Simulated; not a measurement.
Molecular dynamics of CaC18

Input:

```yaml
crystal:
  lattice:
    - [7.398, 0.0, 0.0]
    - [-3.699, 6.406856, 0.0]
    - [0.0, 0.0, 13.0]
  atoms:
    - { symbol: C, position: [-0.00079729, -0.00138967, 0.07744823] }
    - { symbol: C, position: [0.22141299, 0.10978014, 0.07572116] }
    - { symbol: C, position: [3.579e-05, 0.33234081, 0.07740819] }
    - { symbol: C, position: [0.22185232, 0.44385828, 0.07759235] }
    - { symbol: C, position: [-7.21e-06, 0.66568202, 0.07735527] }
    - { symbol: C, position: [0.22182818, 0.77596424, 0.07727604] }
    - { symbol: C, position: [0.33292123, -0.00177707, 0.07537683] }
    - { symbol: C, position: [0.55600706, 0.10976647, 0.07536956] }
    - { symbol: C, position: [0.33296489, 0.33280125, 0.07602905] }
    - { symbol: C, position: [0.55596472, 0.44430183, 0.07602256] }
    - { symbol: C, position: [0.33337478, 0.66565926, 0.07737064] }
    - { symbol: C, position: [0.55555501, 0.77674902, 0.07737038] }
    - { symbol: C, position: [0.66710311, -0.00139789, 0.07727372] }
    - { symbol: C, position: [0.88894136, 0.11015688, 0.07735666] }
    - { symbol: C, position: [0.66751873, 0.33283334, 0.07570682] }
    - { symbol: C, position: [0.88973096, 0.44387457, 0.0774403] }
    - { symbol: C, position: [0.66707951, 0.66647209, 0.0775902] }
    - { symbol: C, position: [0.88889792, 0.77677126, 0.07740961] }
    - { symbol: Ca, position: [0.44451866, 0.21888587, 0.25072904] }
basis:
  ecutwfc: 420.0
kpoints:
  mp_grid: { grid: [2, 2, 1] }
hamiltonian:
  xc: pbe
  dispersion: d3bj
scf:
  occupations: { method: fermi_dirac, width: 0.02 }
  lower_state_search: "off"
md:
  timestep: 1
  n_steps: 90
  ensemble: nve
  temperature: 1800.0
  initial_velocities: maxwell_boltzmann
  seed: 836268
```

Run as:

```bash
$ dft run input.yaml --threads 1 --pin off --max-ram 3072MiB --backend cpu --events-out ev --progress --plain --runs-dir out
```

It starts from a relaxed structure.

Output, in part (step lines):

```
md step     0: t =     0.00 fs  T =  1800.0 K  F+E_penalty+E_count = -6334.41798167 eV  E_kin = 4.188024 eV  conserved = -6330.22995770 eV  (15 SCF iters)
md step     1: t =     1.00 fs  T =  1745.4 K  F+E_penalty+E_count = -6334.28875688 eV  E_kin = 4.061047 eV  conserved = -6330.22770996 eV  (14 SCF iters)
md step     2: t =     2.00 fs  T =  1595.2 K  F+E_penalty+E_count = -6333.93367001 eV  E_kin = 3.711449 eV  conserved = -6330.22222103 eV  (14 SCF iters)
md step     3: t =     3.00 fs  T =  1384.9 K  F+E_penalty+E_count = -6333.43739485 eV  E_kin = 3.222293 eV  conserved = -6330.21510139 eV  (13 SCF iters)
md step     4: t =     4.00 fs  T =  1161.3 K  F+E_penalty+E_count = -6332.91031962 eV  E_kin = 2.701934 eV  conserved = -6330.20838537 eV  (12 SCF iters)
md step     5: t =     5.00 fs  T =   968.4 K  F+E_penalty+E_count = -6332.45702522 eV  E_kin = 2.253162 eV  conserved = -6330.20386282 eV  (8 SCF iters)
md step     6: t =     6.00 fs  T =   836.3 K  F+E_penalty+E_count = -6332.14834571 eV  E_kin = 1.945837 eV  conserved = -6330.20250825 eV  (6 SCF iters)
md step     7: t =     7.00 fs  T =   774.4 K  F+E_penalty+E_count = -6332.00603217 eV  E_kin = 1.801856 eV  conserved = -6330.20417645 eV  (7 SCF iters)
[... lines left out ...]
md step    90: t =    90.00 fs  T =   767.8 K  F+E_penalty+E_count = -6331.99850501 eV  E_kin = 1.786341 eV  conserved = -6330.21216419 eV  (11 SCF iters)
```

The steps, from the saved trajectory:

```json
{"time (fs)": "0.0", "T (K)": "1800", "potential energy less start (eV)": "0.000", "conserved less start (meV/atom)": "0.00"}
{"time (fs)": "3.0", "T (K)": "1385", "potential energy less start (eV)": "0.981", "conserved less start (meV/atom)": "0.78"}
{"time (fs)": "6.0", "T (K)": "836", "potential energy less start (eV)": "2.270", "conserved less start (meV/atom)": "1.44"}
{"time (fs)": "9.0", "T (K)": "806", "potential energy less start (eV)": "2.331", "conserved less start (meV/atom)": "0.95"}
{"time (fs)": "12.0", "T (K)": "883", "potential energy less start (eV)": "2.147", "conserved less start (meV/atom)": "0.68"}
{"time (fs)": "15.0", "T (K)": "771", "potential energy less start (eV)": "2.413", "conserved less start (meV/atom)": "0.97"}
{"time (fs)": "18.0", "T (K)": "731", "potential energy less start (eV)": "2.508", "conserved less start (meV/atom)": "1.06"}
{"time (fs)": "21.0", "T (K)": "844", "potential energy less start (eV)": "2.238", "conserved less start (meV/atom)": "0.74"}
{"time (fs)": "24.0", "T (K)": "825", "potential energy less start (eV)": "2.283", "conserved less start (meV/atom)": "0.81"}
{"time (fs)": "27.0", "T (K)": "725", "potential energy less start (eV)": "2.521", "conserved less start (meV/atom)": "1.11"}
{"time (fs)": "30.0", "T (K)": "822", "potential energy less start (eV)": "2.294", "conserved less start (meV/atom)": "0.98"}
{"time (fs)": "33.0", "T (K)": "978", "potential energy less start (eV)": "1.925", "conserved less start (meV/atom)": "0.61"}
{"time (fs)": "36.0", "T (K)": "864", "potential energy less start (eV)": "2.193", "conserved less start (meV/atom)": "0.84"}
{"time (fs)": "39.0", "T (K)": "696", "potential energy less start (eV)": "2.589", "conserved less start (meV/atom)": "1.11"}
{"time (fs)": "42.0", "T (K)": "732", "potential energy less start (eV)": "2.501", "conserved less start (meV/atom)": "0.86"}
{"time (fs)": "45.0", "T (K)": "769", "potential energy less start (eV)": "2.414", "conserved less start (meV/atom)": "0.77"}
{"time (fs)": "48.0", "T (K)": "711", "potential energy less start (eV)": "2.552", "conserved less start (meV/atom)": "1.00"}
{"time (fs)": "51.0", "T (K)": "758", "potential energy less start (eV)": "2.443", "conserved less start (meV/atom)": "1.04"}
{"time (fs)": "54.0", "T (K)": "946", "potential energy less start (eV)": "2.003", "conserved less start (meV/atom)": "0.84"}
{"time (fs)": "57.0", "T (K)": "1075", "potential energy less start (eV)": "1.702", "conserved less start (meV/atom)": "0.74"}
{"time (fs)": "60.0", "T (K)": "1060", "potential energy less start (eV)": "1.739", "conserved less start (meV/atom)": "0.94"}
{"time (fs)": "63.0", "T (K)": "1108", "potential energy less start (eV)": "1.629", "conserved less start (meV/atom)": "1.02"}
{"time (fs)": "66.0", "T (K)": "1278", "potential energy less start (eV)": "1.228", "conserved less start (meV/atom)": "0.73"}
{"time (fs)": "69.0", "T (K)": "1275", "potential energy less start (eV)": "1.233", "conserved less start (meV/atom)": "0.66"}
{"time (fs)": "72.0", "T (K)": "1055", "potential energy less start (eV)": "1.751", "conserved less start (meV/atom)": "0.89"}
{"time (fs)": "75.0", "T (K)": "825", "potential energy less start (eV)": "2.286", "conserved less start (meV/atom)": "0.89"}
{"time (fs)": "78.0", "T (K)": "637", "potential energy less start (eV)": "2.726", "conserved less start (meV/atom)": "1.05"}
{"time (fs)": "81.0", "T (K)": "641", "potential energy less start (eV)": "2.717", "conserved less start (meV/atom)": "1.06"}
{"time (fs)": "84.0", "T (K)": "816", "potential energy less start (eV)": "2.304", "conserved less start (meV/atom)": "0.74"}
{"time (fs)": "87.0", "T (K)": "863", "potential energy less start (eV)": "2.196", "conserved less start (meV/atom)": "0.78"}
{"time (fs)": "90.0", "T (K)": "768", "potential energy less start (eV)": "2.419", "conserved less start (meV/atom)": "0.94"}
```

The run went to its last step. The conserved energy stayed within 1.4 meV per atom of its start (net change 0.94 meV per atom), so the integration is sound. The temperature averaged 0.51 of the 1800 K drawn at the start: a run that starts near a minimum puts about half its kinetic energy into the potential. A run of 0.09 ps of so small a system gives no equilibrium averages. Limits of this set-up: coarse k mesh, slab without dipole correction.

Mean squared displacements from the first frame to the last, about the centre of mass: C 0.04 Å², Ca 0.08 Å².

Last frame:

```xyz
19
Lattice="7.3980 0.0000 0.0000 -3.6990 6.4069 0.0000 0.0000 0.0000 13.0000" Properties=species:S:1:pos:R:3
C -0.062 -0.029 1.109
C 1.181 0.689 1.345
C -1.239 2.095 1.237
C -0.060 2.917 1.289
C -2.487 4.321 0.765
C -1.267 4.958 0.724
C 2.475 -0.061 0.842
C 3.636 0.632 0.887
C 1.162 2.160 1.311
C 2.404 2.853 0.938
C -0.056 4.252 0.902
C 1.193 4.920 1.013
C 4.873 -0.039 0.945
C 6.110 0.671 1.185
C 3.609 2.161 0.917
C 4.911 2.802 1.068
C 2.445 4.274 0.880
C 3.634 4.985 0.951
Ca 2.747 1.455 3.161
```

Time of the run: 12 min on 1 thread of Arm Neoverse V1, with other jobs on the host, peak memory 0.74 GiB.
